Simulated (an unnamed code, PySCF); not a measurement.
Donor–acceptor adduct: BFH2 (SMILES BF) (first 4 atoms) with NH3 (SMILES N); geometry from B3LYP-D3(BJ)/def2-TZVP.
(charge 0, multiplicity 1):
```xyz
8

B     -0.12648    -0.37308     1.43734
F      0.93690     0.37918     0.92207
H     -1.22101     0.09350     1.20950
H     -0.02571    -1.56617     1.25309
N      0.05793    -0.19655     3.09406
H      0.00768     0.78687     3.34807
H      0.96514    -0.55220     3.38493
H     -0.66639    -0.70057     3.59765
```

Monomers are frozen at their geometry in the pair; levels with a basis set take the counterpoise correction.

Cores are frozen in the correlated methods. CBS: X⁻³ extrapolation of the correlation energy, Hartree–Fock from the larger set.

Codes used: unnamed code (Gaussian basis) for Hartree–Fock, density functionals and correlated methods; PySCF for the dispersion terms. Each number belongs to the level named beside it.

PBE/def2-TZVPPD gives -37.17 kcal/mol for the interaction energy.

Q: Where do these levels fall relative to PBE: PBE-D3(BJ)/def2-TZVPPD, r2SCAN/def2-TZVPPD, B3LYP/def2-TZVPPD, wB97M-V/def2-TZVPPD, B2PLYP/def2-TZVPPD, MP2/CBS(aug-cc-pVTZ, aug-cc-pVQZ), MP2/CBS(aug-cc-pVTZ, aug-cc-pVQZ) + ΔCCSD(T)/aug-cc-pVDZ.

A: PBE-D3(BJ)/def2-TZVPPD -1.20; r2SCAN/def2-TZVPPD -2.45; B3LYP/def2-TZVPPD 2.52; wB97M-V/def2-TZVPPD -0.72; B2PLYP/def2-TZVPPD 1.51; MP2/CBS(aug-cc-pVTZ, aug-cc-pVQZ) -1.64; MP2/CBS(aug-cc-pVTZ, aug-cc-pVQZ) + ΔCCSD(T)/aug-cc-pVDZ -0.58 kcal/mol. 2 of 7 lie above PBE; the widest gap is to B3LYP/def2-TZVPPD.

The unnamed code is a quantum-chemistry and plane-wave program.
